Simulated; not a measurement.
A nudged elastic band was laid between two geometries of CH₄AlB₂Cl (9 atoms, charge 0, multiplicity 1).

These are results of RKS CAM-B3LYP-D4/def2-SVP, not measurements.

```yaml
movable_images: 7
climbing_image: yes
spring: 5.0 eV/Å²
optimiser: quadratic models (default)
start_path: through a guess of the saddle point
force_threshold: 0.05 eV/Å
iteration_limit: 60
end_points: relaxed
```

First end point:

```xyz
9
Properties=species:S:1:pos:R:3
Cl -1.794 -2.640 0.379
B -0.854 -1.183 0.372
B 0.766 -0.760 0.134
C 0.802 0.542 -0.630
Al -0.866 0.923 0.437
H 1.712 -1.122 0.794
H 1.694 1.116 -0.897
H -0.004 0.704 -1.404
H -1.369 2.375 0.798
```

Last end point:

```xyz
9
Properties=species:S:1:pos:R:3
Cl -1.395 -3.341 1.011
B -0.676 -1.852 0.577
B 0.844 -1.216 0.158
C 0.910 0.221 -0.140
Al -0.916 0.177 0.219
H 1.753 -2.017 0.141
H 1.751 0.851 -0.425
H -0.746 3.404 -0.797
H -1.437 3.727 -0.762
```

Q: What changes between the two ends?

A: Bonds broken: C4–H8, Al5–H9. Bonds formed: H8–H9. CH4AlB2Cl becomes CH2AlB2Cl + H2.

Q: Give the energies along the band, and the barrier.

A: The run converged. The highest image is number 4 of 0 to 8, 234.1 kJ/mol above the first end and 102.5 kJ/mol above the last; the last end lies 131.6 kJ/mol above the first. Neighbouring images differ by up to 1.6 eV, so the band resolves the path poorly. A vibrational analysis at the climbing image gives one clearly imaginary mode, 1511i cm⁻¹: a first-order saddle point. The orbitals stay closed-shell, which can raise the energy where a bond breaks towards radicals; this wasn't checked here.

```tsv
image	path coordinate (Å)	energy (kJ/mol)	C4–H8 (Å)	Al5–H9 (Å)	H8–H9 (Å)
0	0.00	0.0	1.13	1.58	3.08
1	0.98	15.2	1.12	1.58	2.79
2	1.96	44.6	1.12	1.59	2.56
3	2.93	76.8	1.12	1.59	2.12
4	3.91	234.1	1.58	1.77	1.02
5	5.17	145.1	2.53	2.89	0.77
6	6.43	131.5	3.35	4.18	0.76
7	7.69	131.8	3.51	3.82	0.76
8	8.95	131.6	3.65	3.72	0.76
```

Q: What is the geometry of the highest image?

A: 
```xyz
9
Properties=species:S:1:pos:R:3:forces:R:3
Cl -1.528 -2.628 1.368 0.00 0.01 -0.01
B -0.776 -1.300 0.583 0.00 -0.01 0.01
B 0.670 -0.767 -0.075 0.00 0.00 0.00
C 0.848 0.704 0.163 0.00 0.00 0.00
Al -1.038 0.831 0.487 0.00 0.00 0.00
H 1.318 -1.467 -0.823 0.00 0.00 0.00
H 1.789 1.248 0.049 0.00 0.00 0.00
H -0.128 1.484 -0.807 0.00 0.00 0.00
H -1.068 1.848 -0.964 0.00 0.00 0.00
```

The band took 20 iterations and of the order of 10 core-minutes.

Time of the run: 5 min on 2 threads of Intel(R) Xeon(R) Platinum 8488C (Sapphire Rapids) (shared host), peak memory 0.28 GiB.
